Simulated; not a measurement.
Reactions of BH4NSiTe (`[TeH]B1N[SiH2]1`).

Gas-phase electronic energies from the program, PBE0-D4/def2-TZVP geometries. CCSD(T)/CBS is the MP2 limit (def2-TZVPP, def2-QZVPP) plus CCSD(T) − MP2 in def2-TZVPP, frozen cores. This one scheme is used for every species, atoms too. DFT in def2-TZVPP. B3LYP here is the variant with VWN-RPA as its local correlation; programs differ in this. No spin–orbit coupling; open shells (•) take unrestricted orbitals. Spin–orbit coupling would lower the free atoms: a little for B, Si; strongly for Te. def2 core potentials past Kr. Bonds to Te are less sure, by a few kJ/mol each and by 10 to 20 or more in all where they break to atoms, as the def2 sets lack core-valence functions. One conformer a species, not always the lowest.

```json
{"reaction": "`[TeH]B1N[SiH2]1` + H₂S → `SB1N[SiH2]1` + H₂Te", "ωB97X-V (eV)": "-0.15", "MP2/CBS(def2) (eV)": "0.00", "B3LYP-D4 (eV)": "-0.14", "CCSD(T)/CBS(def2) (eV)": "-0.04"}
{"reaction": "`[TeH]B1N[SiH2]1` + `CO[SiH3]` → `[SiH3]OC[TeH]` + `B1N[SiH2]1`", "ωB97X-V (eV)": "0.92", "MP2/CBS(def2) (eV)": "0.98", "B3LYP-D4 (eV)": "0.88", "CCSD(T)/CBS(def2) (eV)": "0.92"}
{"reaction": "`[TeH]B1N[SiH2]1` + H–F → `FB1N[SiH2]1` + H₂Te", "ωB97X-V (eV)": "-0.72", "MP2/CBS(def2) (eV)": "-0.39", "B3LYP-D4 (eV)": "-0.71", "CCSD(T)/CBS(def2) (eV)": "-0.52"}
{"reaction": "`[TeH]B1N[SiH2]1` + `FC1C=N1` → `FC1N=C1[TeH]` + `B1N[SiH2]1`", "ωB97X-V (eV)": "0.65", "MP2/CBS(def2) (eV)": "0.71", "B3LYP-D4 (eV)": "0.59", "CCSD(T)/CBS(def2) (eV)": "0.69"}
{"reaction": "`[TeH]B1N[SiH2]1` + `NBF` → `NB(F)[TeH]` + `B1N[SiH2]1`", "ωB97X-V (eV)": "0.18", "MP2/CBS(def2) (eV)": "0.27", "B3LYP-D4 (eV)": "0.22", "CCSD(T)/CBS(def2) (eV)": "0.23"}
{"reaction": "`[TeH]B1N[SiH2]1` + H₂ → `B1N[SiH2]1` + H₂Te", "ωB97X-V (eV)": "0.30", "MP2/CBS(def2) (eV)": "0.57", "B3LYP-D4 (eV)": "0.34", "CCSD(T)/CBS(def2) (eV)": "0.42"}
{"reaction": "`[TeH]B1N[SiH2]1` + propene → `C=CC[TeH]` + `B1N[SiH2]1`", "ωB97X-V (eV)": "0.94", "MP2/CBS(def2) (eV)": "0.96", "B3LYP-D4 (eV)": "0.91", "CCSD(T)/CBS(def2) (eV)": "0.93"}
{"reaction": "`[TeH]B1N[SiH2]1` + H₂O → `OB1N[SiH2]1` + H₂Te", "ωB97X-V (eV)": "-0.53", "MP2/CBS(def2) (eV)": "-0.25", "B3LYP-D4 (eV)": "-0.52", "CCSD(T)/CBS(def2) (eV)": "-0.35"}
{"reaction": "`[TeH]B1N[SiH2]1` → B• + 4 H• + N• + Si• + Te•", "ωB97X-V (eV)": "26.43", "MP2/CBS(def2) (eV)": "26.67", "B3LYP-D4 (eV)": "26.30", "CCSD(T)/CBS(def2) (eV)": "26.26"}
{"reaction": "`[TeH]B1N[SiH2]1` + silanol → `[SiH3]OB1N[SiH2]1` + H₂Te", "ωB97X-V (eV)": "-0.63", "MP2/CBS(def2) (eV)": "-0.41", "B3LYP-D4 (eV)": "-0.66", "CCSD(T)/CBS(def2) (eV)": "-0.52"}
```

Largest T1 diagnostic: 0.014, for `B1N[SiH2]1`.

Wall times of runs on species here (2 to 11 atoms): PBE0-D4/def2-TZVPP single point (20 runs), 0.05 to 4.1 s each; B3LYP-D4/def2-TZVPP single point (20 runs), 0.1 to 6.5 s each; wB97X-V/def2-TZVPP single point (20 runs), 0.15 to 12 s each; MP2/def2-QZVPP single point (14 runs), 4.3 to 23 s each; CCSD(T)/def2-TZVPP single point (20 runs), 0.1 s to 3.2 min each; PBE0-D4/def2-TZVP vibrational analysis (18 runs), 0.15 s to 3 min each. They ran on 2 to 4 threads of various AMD EPYC, Arm Neoverse and Intel Xeon processors (where recorded). Some hosts were shared, and the program was a development build.
